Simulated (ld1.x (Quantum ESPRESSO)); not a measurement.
## Pseudopotential generation for Ru: PAW, PBE, fully relativistic.

- Element: ruthenium
- Generator: ld1.x (Quantum ESPRESSO) 7.5
- Type: PAW
- Functional: PBE
- Relativity: fully relativistic
- Frozen core: [Ar] 3d10
- Valence charge: 16
- Reference configuration: 4s2 4p6 4d7 5s1 5p0
- Partial waves: 4s (bound): rcut 1.60, rcutus 1.90 bohr; 5s (bound): rcut 1.60, rcutus 1.90 bohr; 4p (bound): rcut 1.50, rcutus 1.60 bohr; 5p (bound, empty): rcut 1.50, rcutus 1.60 bohr; 4d (bound): rcut 0.35, rcutus 0.45 bohr; 4d channel at 1.05 Ry: rcut 0.35, rcutus 0.45 bohr
- Local potential: all-electron potential smoothed inside 1.80 bohr (lloc = -1)
- Core correction: Bessel-smoothed model core inside 0.25 bohr
- Augmentation charge: BESSEL, radius 0.35 bohr

Open shells are filled in proportion to 2j + 1 (rel_dist='average').

All-electron outer shells of the reference configuration (PBE, scalar-relativistic, ld1.x):

```csv
shell,level (eV),outermost node (bohr),outermost maximum (bohr)
3p,-447.22,0.16,0.36
3d,-273.12,–,0.30
4s,-76.37,0.48,0.92
4p,-46.42,0.49,0.98
4d,-5.20,0.48,1.21
5s,-4.24,1.24,2.73
5p,-0.91,1.41,3.97
```

(1) Does the generator finish with these settings?

Answers

(1) No. ld1.x (Quantum ESPRESSO) 7.5 stopped with "new_paw_hamiltonian: negative rho": the spherical valence density built from the smooth waves and the augmentation charge turned negative at some radius. The 4d radius of 0.45 bohr lies inside the outermost node of the all-electron wave at 0.48 bohr.

Run time: the calculation behind this lasted 0.16 s of wall time on one thread (processor not recorded).
